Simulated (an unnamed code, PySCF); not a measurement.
Energy difference 2 R1 + 2 R2 + 3 R3 → 6 P1 + P2, each structure at its B3LYP-D3(BJ)/def2-SVP stationary point, reached from a drawn start (curvature not checked).
P1, H2 (SMILES [H][H]) (charge 0, multiplicity 1, Z-matrix in Å and degrees):
```
H
H 1 0.7609
```
R1, H2O (SMILES O) (charge 0, multiplicity 1, Z-matrix in Å and degrees):
```
O
H 1 0.9667
H 1 0.9667 2 103.09
```
R2: HF (SMILES F), charge 0, multiplicity 1.
R3: SiH4 (SMILES [SiH4]), charge 0, multiplicity 1.
P2, F2H6O2Si3 (SMILES F[Si](F)(O[SiH3])O[SiH3]) (charge 0, multiplicity 1):
```xyz
13

Si     0.17653     1.15557     0.52318
O     -1.41925     0.89201     0.59457
Si    -2.60688    -0.16875     0.07976
O      0.92238    -0.01356    -0.32077
Si     2.33346    -0.87490    -0.57509
F      0.78968     1.22559     2.00654
F      0.45941     2.58468    -0.14909
H     -3.89319     0.27835     0.67070
H     -2.68903    -0.14774    -1.40635
H     -2.28261    -1.54700     0.54067
H      3.50778     0.03367    -0.46725
H      2.43883    -1.95648     0.44114
H      2.26299    -1.46156    -1.93791
```

P less R. No zero-point or thermal terms. One arrangement of each flexible species, with no search for the lowest.

Correlated levels freeze the cores.

The values were computed with the unnamed code with Gaussian orbitals; PySCF for the D3/D4 terms. Each number belongs to the level named beside it.

PBE/def2-TZVPP gives -5.481 eV for the reaction energy.

Problem. Where do these levels fall relative to PBE: PBE-D3(BJ)/def2-TZVPP, r2SCAN/def2-TZVPP, PBE0/def2-TZVPP, wB97M-V/def2-TZVPP, MP2/cc-pV(Q+d)Z, CCSD(T)/cc-pV(T+d)Z.

Solution. PBE-D3(BJ)/def2-TZVPP -0.138; r2SCAN/def2-TZVPP -0.845; PBE0/def2-TZVPP -0.011; wB97M-V/def2-TZVPP -0.688; MP2/cc-pV(Q+d)Z -1.100; CCSD(T)/cc-pV(T+d)Z -0.741 eV. 0 of 6 lie above PBE; the widest gap is to MP2/cc-pV(Q+d)Z.
